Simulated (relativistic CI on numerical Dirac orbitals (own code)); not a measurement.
## Electric-dipole transitions in Rf80+

Method of calculation: Dirac-Coulomb-Breit CI, orbitals from a KLI potential per configuration, model QED (radiative potential, 1s self-energy scaled to tabulated hydrogen-like ionisation energies), unscaled Slater integrals (own radial code, finite nucleus).

Configurations in the expansion (outside the closed core [Ne]): 3s2 3p6 3d6, 3s2 3p5 3d7, 3s2 3p4 3d8, 3s 3p6 3d7, 3p6 3d8, 3s 3p5 3d8, 3s2 3p6 3d5 4s, 3s2 3p6 3d5 4p, 3s2 3p4 3d7 4s, 3s2 3p6 3d5 4d, 3s2 3p5 3d6 4s, 3s2 3p6 3d5 4f, 3s2 3p4 3d7 4p, 3s2 3p4 3d7 4d, 3s2 3p6 3d4 4s2, 3s2 3p5 3d6 4p, 3s 3p5 3d7 4s, 3s2 3p6 3d4 4s 4p, 3s2 3p6 3d5 5s, 3s2 3p5 3d5 4s2, 3s 3p6 3d6 4s, 3s2 3p6 3d5 5p, 3p6 3d7 4s, 3s2 3p6 3d5 5f, 3s 3p6 3d6 4p, 3p6 3d7 4p, 3s 3p6 3d5 4s2, 3s2 3p6 3d5 6s, 3p6 3d6 4s2. Levels of other configurations are missing.

```
λ vac (Å)                   Lower                    Upper   A (s⁻¹)  log gf  S velocity/length
   5.1049   3s2 3p6 3d6 3H_5 [20]  3s2 3p5 3d7 3F°_4 [168]  4.93e+13    0.24               0.89
   5.1052   3s2 3p6 3d6 1I_6 [21]  3s2 3p5 3d7 3G°_5 [170]  7.24e+13    0.49               0.89
   5.1400  3s2 3p5 3d7 3I°_7 [51]   3s2 3p4 3d8 3H_6 [213]  1.03e+14    0.72               0.92
   5.1479    3s2 3p6 3d6 3H_6 [6]  3s2 3p5 3d7 3G°_5 [152]  7.02e+13    0.49               0.89
   5.1510    3s2 3p6 3d6 3G_5 [8]  3s2 3p5 3d7 3G°_5 [152]  3.14e+13    0.14               0.93
   5.1597    3s2 3p6 3d6 5D_4 [4]  3s2 3p5 3d7 3F°_4 [151]  3.45e+13    0.09               0.93
   5.1610   3s2 3p6 3d6 1G_4 [12]  3s2 3p5 3d7 3F°_3 [156]  6.69e+13    0.27               0.91
   5.1616    3s2 3p6 3d6 5D_3 [5]  3s2 3p5 3d7 3F°_4 [151]  2.87e+13    0.01               0.95
   5.1826    3s2 3p6 3d6 3G_5 [8]  3s2 3p5 3d7 3F°_4 [151]  2.80e+13    0.01               0.89
   5.2043   3s2 3p6 3d6 1I_6 [21]  3s2 3p5 3d7 3I°_6 [164]  3.96e+13    0.32               0.91
   5.4511  3s2 3p5 3d7 5G°_6 [30]    3s 3p6 3d7 5F_5 [167]  7.42e+13    0.56               0.94
   13.146    3s2 3p6 3d6 3F_4 [1]   3s2 3p5 3d7 3D°_3 [39]  8.72e+12    0.20               0.77
   13.157    3s2 3p6 3d6 5D_4 [4]   3s2 3p5 3d7 3G°_3 [66]  4.79e+12   -0.06               0.79
   13.179    3s2 3p6 3d6 3H_6 [6]   3s2 3p5 3d7 3G°_5 [69]  7.76e+12    0.35               0.76
   13.181    3s2 3p6 3d6 3G_5 [8]   3s2 3p5 3d7 3F°_4 [70]  7.66e+12    0.25               0.76
   13.396   3s2 3p6 3d6 1I_6 [21]   3s2 3p5 3d7 1H°_5 [95]  7.20e+12    0.33               0.75
   13.438    3s2 3p6 3d6 3F_4 [1]   3s2 3p5 3d7 3F°_4 [37]  7.07e+12    0.24               0.86
   13.683    3s2 3p6 3d6 5D_3 [5]   3s2 3p5 3d7 3D°_3 [57]  4.35e+12   -0.07               0.82
   13.739    3s2 3p6 3d6 3H_6 [6]   3s2 3p5 3d7 3H°_6 [61]  4.33e+12    0.20               0.80
   13.759    3s2 3p6 3d6 5D_4 [4]   3s2 3p5 3d7 3F°_4 [55]  2.83e+12   -0.14               0.83
```

Terms are leading LS components. Brackets give the number of a level in order of energy, since labels repeat. The list gives strong lines, with weight on those to low levels, among the lowest 400 of 9726 levels, so that lines to higher ones, which can be the strongest, are missing. Levels whose partners in the same complex of configurations lie outside the list can be far off, and so can their lines. Rates are taken at the computed energies, electric ones in the length gauge. A velocity-to-length ratio far from 1 marks an uncertain rate.

At this charge energies of transitions that change n are usually good to better than 1 %, and those within a shell (Δn = 0) to a few per cent.

LS names give the leading component of a level, which can be under half, so a name can repeat, a term be missing and a line seem to break the LS rules.

Cost: the calculation behind this took 18 s on one thread (processor not recorded).
